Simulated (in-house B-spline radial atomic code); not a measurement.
The uranium ion U⁺: [Rn] 5f3 7s2

Computed with a radial B-spline atomic code at the basis-set limit: Dirac-Kohn-Sham OLYP, spherical fractional occupations, Fermi nucleus of rms radius 5.8571 fm.

Z_r = [3n² - l(l+1)]/(2<r>); Z_e = n√(-2ε); the last column is Slater's effective charge. Values are occupation-weighted means over j. An effective charge above Z reflects the relativistic contraction of the inner shells.

| shell | electrons | ε (eV) | <r> (bohr) | Z_r | Z_e | Slater |
| --- | --- | --- | --- | --- | --- | --- |
| 1s | 2 | -115640 | 0.01366 | 109.78 | 92.19 | 91.70 |
| 2s | 2 | -21615 | 0.05656 | 106.09 | 79.72 | 87.85 |
| 2p | 6 | -18317 | 0.05258 | 95.09 | 73.38 | 87.85 |
| 3s | 2 | -5464.1 | 0.1472 | 91.70 | 60.12 | 80.75 |
| 3p | 6 | -4530.9 | 0.1505 | 83.06 | 54.75 | 80.75 |
| 3d | 10 | -3574.6 | 0.1383 | 75.93 | 48.63 | 70.85 |
| 4s | 2 | -1398 | 0.32 | 74.99 | 40.55 | 64.25 |
| 4p | 6 | -1088 | 0.3425 | 67.14 | 35.77 | 64.25 |
| 4d | 10 | -734.29 | 0.358 | 58.67 | 29.39 | 52.85 |
| 4f | 14 | -380.06 | 0.3547 | 50.75 | 21.14 | 41.45 |
| 5s | 2 | -316.32 | 0.6676 | 56.17 | 24.11 | 34.35 |
| 5p | 6 | -219.01 | 0.7471 | 48.86 | 20.06 | 34.35 |
| 5d | 10 | -106.27 | 0.8839 | 39.03 | 13.97 | 20.85 |
| 6s | 2 | -55.065 | 1.47 | 36.73 | 12.07 | 11.70 |
| 6p | 6 | -31.312 | 1.79 | 29.60 | 9.10 | 11.70 |
| 5f | 3 | -10.669 | 1.449 | 21.74 | 4.43 | 13.30 |
| 7s | 2 | -9.5325 | 3.728 | 19.72 | 5.86 | 3.85 |

The least bound orbital is 7s1/2 at -9.532 eV, and it is also the most diffuse (<r> = 3.728 bohr). The part-filled 5f shell lies below the filled 7s shell in orbital energy.

Spin-orbit splittings of the orbital energies (j = l + 1/2 above j = l - 1/2 when positive): 2p 3826 eV, 3p 881.7 eV, 3d 179.2 eV, 4p 230.1 eV, 4d 42.39 eV, 4f 11.06 eV, 5p 54.51 eV, 5d 8.098 eV, 6p 9.064 eV, 5f 0.8654 eV.

For the 1s electron the small component carries 12.7 % of the norm, the zero-frequency Breit interaction raises the level by 511.1 eV, self-energy by 350.2 eV, and vacuum polarisation lowers it by 87.27 eV.

Run time: the run behind this took 3.5 s of wall time on one thread (processor not recorded).
